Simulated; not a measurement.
Species: No3+. Configuration: [Rn] 5f13. Calculated with a radial shooting solver on a logarithmic mesh with Libxc functionals: scalar-relativistic Kohn-Sham, SCAN, spin-unpolarised, spherical densities, finite nucleus; meta-GGA in the generalised Kohn-Sham scheme; Fermi nuclear charge, rms radius 5.9 fm (estimated from 0.836 A^(1/3) + 0.57 fm).

Unscreened Slater integrals over Kohn-Sham orbitals (cm^-1).

integral    value
F0(5f,5f)  198900
F2(5f,5f)   98523
F4(5f,5f)   64377
F6(5f,5f)   47305
F0(5f,6p)  150120
F2(5f,6p)   63721
G2(5f,6p)   39142
G4(5f,6p)   29171
F0(5f,6s)  176450
G3(5f,6s)   52673
F0(5f,5d)  228980
F2(5f,5d)  110640
F4(5f,5d)   72078
G1(5f,5d)  133590
G3(5f,5d)   82894
G5(5f,5d)   59318
F0(6p,6p)  130670
F2(6p,6p)   71852
F0(6p,6s)  143800
G1(6p,6s)   87398
F0(6p,5d)  160050
F2(6p,5d)   51280
G1(6p,5d)   13920
G3(6p,5d)   13421
F0(6s,6s)  164280
F0(6s,5d)  193900
G2(6s,5d)   32584
F0(5d,5d)  276500
F2(5d,5d)  146120
F4(5d,5d)   99850

Derived for the open shells (J is the average intra-shell exchange parameter used in DFT+U). 5f: F4/F2 = 0.653, F6/F2 = 0.480, J = (286 F2 + 195 F4 + 250 F6)/6435 = 8167 cm^-1.

Time and hardware: the run behind this needed 0.21 s of wall time on one thread (processor not recorded).
